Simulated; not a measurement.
Reaction: BSiH3F2 (SMILES B([SiH3])(F)F) → BSiH3F (SMILES F[B][SiH3], doublet) + F (doublet) (the B-F bond breaks)
Each species at its own B3LYP-D3(BJ)/def2-TZVP minimum.

Total energies in hartree. UHF or UKS for unpaired electrons; spin-orbit terms are left out. Cores are frozen in correlated methods. No relativity.

```tsv
species	HF/cc-pV(T+d)Z	CCSD(T)/cc-pV(T+d)Z	HF/cc-pV(Q+d)Z	CCSD(T)/cc-pV(Q+d)Z	CCSD(T)/cc-pV(D+d)Z	CCSDT(Q)/cc-pV(D+d)Z
1: BSiH3F2 (SMILES FB(F)[SiH3])	-514.45659	-515.22797	-514.47827	-515.30967	-514.96024	-514.96235
2: BSiH3F (SMILES [B]([SiH3])F, doublet)	-414.84266	-415.33858	-414.85636	-415.38759	-415.17756	-415.17937
3: F (doublet)	-99.40552	-99.62036	-99.41377	-99.65026	-99.52757	-99.52776
```

Question: Work out the bond dissociation energy (electronic) in kJ/mol: take Hartree-Fock from cc-pV(Q+d)Z, extrapolate the CCSD(T) correlation energy as X^-3 (X = 3, 4), and add CCSDT(Q) - CCSD(T) in cc-pV(D+d)Z. 1 hartree = 2625.5 kJ/mol.

Answer: 
Species 1: correlation (64·(-0.83140) - 27·(-0.77138))/37 = -0.87520; step -0.00211; E1 = -514.47827 + (-0.87520) + (-0.00211) = -515.35558
Species 2: correlation (64·(-0.53123) - 27·(-0.49592))/37 = -0.55700; step -0.00181; E2 = -414.85636 + (-0.55700) + (-0.00181) = -415.41517
Species 3: correlation (64·(-0.23649) - 27·(-0.21484))/37 = -0.25229; step -0.00019; E3 = -99.41377 + (-0.25229) + (-0.00019) = -99.66625
-1·E1 +1·E2 +1·E3 = 0.27416 hartree = 719.8 kJ/mol.
